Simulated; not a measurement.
Cf2+, 96 electrons, occupied as [Rn] 5f8 6d2 (not the ground configuration).

Method: non-relativistic Kohn-Sham, PW91, spin-unpolarised, spherical densities, point nucleus; relativity is left out, which matters for an element this heavy; computed with a radial shooting solver on a logarithmic mesh with Libxc functionals.

Energy parts (eV):
part                       energy
total                  -811514.55
kinetic                 811358.55
electron-nucleus      -1923276.94
Hartree                 313585.46
exchange-correlation    -13181.62

Orbitals (lengths in bohr, moments of r in powers of bohr):
orbital,occ.,eigenvalue (eV),<r^4>,<r>,<r^2>
1s,2,-114577.3,2.540e-07,0.01542,0.0003177
2s,2,-20147.42,0.00003933,0.06439,0.004855
2p,6,-19536.69,0.00002428,0.05426,0.003558
3s,2,-5198.934,0.001240,0.1595,0.02897
3p,6,-4895.831,0.001068,0.1510,0.02634
3d,10,-4329.140,0.0006722,0.1305,0.01980
4s,2,-1370.047,0.02286,0.3366,0.1273
4p,6,-1226.882,0.02318,0.3349,0.1269
4d,10,-958.9826,0.02326,0.3287,0.1239
4f,14,-585.2375,0.02161,0.3109,0.1121
5s,2,-316.4241,0.3734,0.6813,0.5179
5p,6,-258.5491,0.4411,0.7057,0.5581
5d,10,-155.9415,0.6728,0.7704,0.6723
6s,2,-56.9924,9.265,1.510,2.543
6p,6,-40.4263,14.91,1.683,3.176
5f,8,-35.0935,2.879,1.021,1.239
6d,2,-16.8990,67.52,2.358,6.392
7s,0,-14.1236,322.1,3.687,15.10
7p,0,-10.6839,590.4,4.302,20.51

The highest occupied level is 6d at -16.899 eV. Summed over all electrons, <r^2> = 62.21 bohr^2, which gives a Langevin (diamagnetic) susceptibility term of -49.3 x 10^-6 cm^3/mol. Virial ratio -V/T = 2.00019. The density falls to 0.001 e/bohr^3 at r = 3.95 bohr.

The run behind this took 0.22 s (wall time) on one thread (processor not recorded).
